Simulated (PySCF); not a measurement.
Isomers of C4H3BrS, one conformer each; single-point electronic energies without zero-point terms and without any empirical dispersion term.

Computed with PySCF at wB97X-D/pcSseg-2, non-relativistic, each on one gas-phase PBE0-D3(BJ)/def2-TZVP geometry that isn't relaxed in the solvent. The solvent is an IEF-PCM continuum (Bondi radii, 1.10 Å for H, scaled by 1.2). Only the electrostatic response of the medium enters. Spin–orbit coupling is left out although an atom past zinc is present.

| isomer | relative energy, gas (kcal/mol) | dipole (D) |
| --- | --- | --- |
| `Brc1ccsc1` (3-bromothiophene) | 0.0 | 1.34 |
| `Brc1cccs1` (2-bromothiophene) | 2.3 | 1.59 |

Task: How do the relative energies look in chloroform (ε = 4.711)?

Result: 
```
                        isomer  relative energy, solvent (kcal/mol)  E(solvent) − E(gas) (kcal/mol)  dipole in solvent (D)
`Brc1ccsc1` (3-bromothiophene)                                  0.0                            -2.2                   1.66
`Brc1cccs1` (2-bromothiophene)                                  2.6                            -1.9                   2.00
```

The order is unchanged. `Brc1ccsc1` (3-bromothiophene) gains most from the continuum, while `Brc1cccs1` (2-bromothiophene) has the largest gas-phase dipole. The gains span 0.3 kcal/mol, the gas-phase energies 2.3 kcal/mol.

Run times: 4 timed runs behind this (wB97X-D/pcSseg-2 NMR shielding; inputs of 9 atoms) took 53 to 55 s of wall time each, on one thread of Arm Neoverse V1. The hosts were shared, so the times are rough.
